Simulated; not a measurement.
Consider the redistribution: `[NH2][SnH]([OH])[Cl]` + `CC[SiH2]F` → `[CH3][SnH]([NH2])[Cl]` + `OC[SiH2]F`.

Calculated with an electronic-structure code (gas phase, PBE0-D4/def2-TZVP geometries, no zero-point term in ΔE). CCSD(T)/CBS is the MP2 limit (def2-TZVPP, def2-QZVPP) plus CCSD(T) − MP2 in def2-TZVPP, frozen cores. This one scheme is used for every species. DFT in def2-TZVPP. Elements past krypton have def2 core potentials. For Sn outer-core shells are correlated without core-valence functions, which leaves a few kJ/mol of doubt a bond. One conformer a species, not always the lowest.

```json
{"species": "`[NH2][SnH]([OH])[Cl]`", "BHLYP-D4 energy (Eh)": "-806.89371"}
{"species": "`CC[SiH2]F`", "BHLYP-D4 energy (Eh)": "-469.83674"}
{"species": "`[CH3][SnH]([NH2])[Cl]`", "BHLYP-D4 energy (Eh)": "-770.95492"}
{"species": "`OC[SiH2]F`", "BHLYP-D4 energy (Eh)": "-505.73580"}
```

Task: Work out ΔE.

Result: ΔE = (-770.95492) + (-505.73580) − (-806.89371) − (-469.83674) = 0.03973 Eh = +104.3 kJ/mol. CCSD(T)/CBS gives +106.7 kJ/mol.

Task: What do rigid-rotor, harmonic-oscillator terms from PBE0-D4/def2-TZVP frequencies (298.15 K, 1 bar) make of the CCSD(T)/CBS value? (An estimate is asked.)

Result: Computed: ΔZPE = -2.6 kJ/mol, ΔH = +105.3 kJ/mol, ΔS = 12 J/(mol·K), ΔG = +101.6 kJ/mol.

Largest T1 diagnostic among the species: 0.013.

Leaving LDA and LC-ωPBE aside and taking each functional with its dispersion term where it has one, the values, not all of them listed here, spread over 12.5 kJ/mol, from PBE-D4 to B97M-V.

Wall times of runs on species here (8 to 11 atoms): LC-wPBE/def2-TZVPP single point (4 runs), 2.5 to 3 s each on 2 to 4 threads; PBE0-D4/def2-TZVP vibrational analysis (4 runs), 1.7 to 2.7 min each on 2 to 4 threads, plus one NVIDIA H100 GPU for one of the runs. They ran on AMD EPYC 7R13 or Arm Neoverse V1 (where recorded). Some hosts and some GPUs were shared with other jobs. The program was a development build.
